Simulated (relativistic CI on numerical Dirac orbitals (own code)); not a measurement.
One change at a time: Sg²⁸⁺

Base calculation: Dirac-Coulomb-Breit CI, orbitals from a KLI potential per configuration, model QED (radiative potential, 1s self-energy scaled to tabulated hydrogen-like ionisation energies), unscaled Slater integrals.

Configurations in the expansion (outside the closed core [Kr] 4d10 4f14): 5s²5p⁶5d¹⁰, 5s²5p⁶5d⁹5f, 5s²5p⁶5d⁹6s, 5s²5p⁶5d⁹5g, 5s²5p⁵5d¹⁰5f, 5s²5p⁶5d⁹6p, 5s²5p⁵5d¹⁰5g, 5s5p⁶5d¹⁰5f, 5s²5p⁶5d⁹6d, 5s²5p⁵5d¹⁰6s. Double excitations out of closed p, d and f shells are left out; levels of such configurations are missing from the list, as are those of other unlisted configurations, and high levels can miss mixing partners.

Variants: (1) non-relativistic limit. Shifts of the energy above 5s²5p⁶5d¹⁰ ¹S0, in cm⁻¹, for the lowest level and the first level of each name with at least 55 % of one term (blank where a level changes its place among those of its configuration and J or its character, or is not in the variant):

```csv
Level,Base,Δ(1)
5s²5p⁶5d¹⁰ ¹S0,0,0
5s²5p⁶5d⁹5f ³P°0,1363588,-1003
5s²5p⁶5d⁹5f ³P°1,1381506,-18921
5s²5p⁶5d⁹5f ³H°5,1405945,-13621
5s²5p⁶5d⁹5f ³F°3,1425450,-9449
5s²5p⁶5d⁹5f ³H°6,1440747,-48423
5s²5p⁶5d⁹5f ³F°4,1470688,-54687
5s²5p⁶5d⁹5f ³G°5,1481794,
5s²5p⁶5d⁹6s ³D3,1507015,+750481
5s²5p⁶5d⁹6s ¹D2,1517637,
5s²5p⁶5d⁹5f ³D°1,1524780,-107010
5s²5p⁶5d⁹5f ³H°4,1605286,
5s²5p⁶5d⁹5f ³G°3,1648440,-210694
5s²5p⁶5d⁹6s ³D1,1713428,+544068
```

At this charge energies of transitions that change n are usually good to better than 1 %, and those within a shell (Δn = 0) to a few per cent.

Ionisation energy from the two ground configurations alone: base 884.943 eV. The NIST ASD value (theoretical) is 885 eV.

LS names give the leading component of a level, which can be under half, so a name can repeat, a term be missing and a line seem to break the LS rules.

Time and hardware: of two timed runs behind this, the shorter took 0.87 s of wall time and the longer 1.4 s, on one thread of Arm Neoverse N1. The hosts were shared with other jobs.
